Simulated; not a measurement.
Results of a calculation; reference values are marked as such.
Mean orbital radii <r> (bohr) of the neptunium ion Np+, [Rn] 5f4 6d1 7s1, at several levels of relativity; Dirac values are averaged over j with weights 2j + 1. Spin-unpolarised spherical Kohn-Sham, PBE, point nucleus unless stated (finite: rms radius 5.7436 fm), a radial shooting solver on a logarithmic mesh with Libxc functionals. A level marked "c x" has the speed of light scaled by that factor and shares open shells by 2j + 1; other Dirac levels either fill j = l - 1/2 first or share by 2j + 1.

| shell | non-rel. | Dirac, 2j+1 shares | Dirac, low j first | Dirac, 2j+1 shares, finite nucleus | change of magnitude, last against first (%) |
|---|---|---|---|---|---|
| 4p | 0.3597 | 0.3371 | 0.3371 | 0.3371 | -6.30 |
| 4d | 0.3556 | 0.3522 | 0.3522 | 0.3522 | -0.95 |
| 4f | 0.3417 | 0.3479 | 0.3479 | 0.3479 | +1.82 |
| 5s | 0.7427 | 0.6533 | 0.6534 | 0.6538 | -11.96 |
| 5p | 0.7737 | 0.7317 | 0.7319 | 0.7317 | -5.43 |
| 5d | 0.8588 | 0.8633 | 0.8638 | 0.8632 | +0.51 |
| 6s | 1.658 | 1.439 | 1.441 | 1.441 | -13.10 |
| 6p | 1.862 | 1.768 | 1.772 | 1.768 | -5.05 |
| 5f | 1.248 | 1.405 | 1.416 | 1.405 | +12.61 |
| 6d | 2.754 | 2.924 | 2.944 | 2.924 | +6.16 |
| 7s | 4.251 | 3.706 | 3.719 | 3.710 | -12.74 |
| 7p (empty) | 5.153 | 4.956 | 4.979 | 4.956 | -3.84 |

Time and hardware: 4 timed runs behind this took 0.16 to 0.25 s of wall time each, on one thread (processor not recorded).
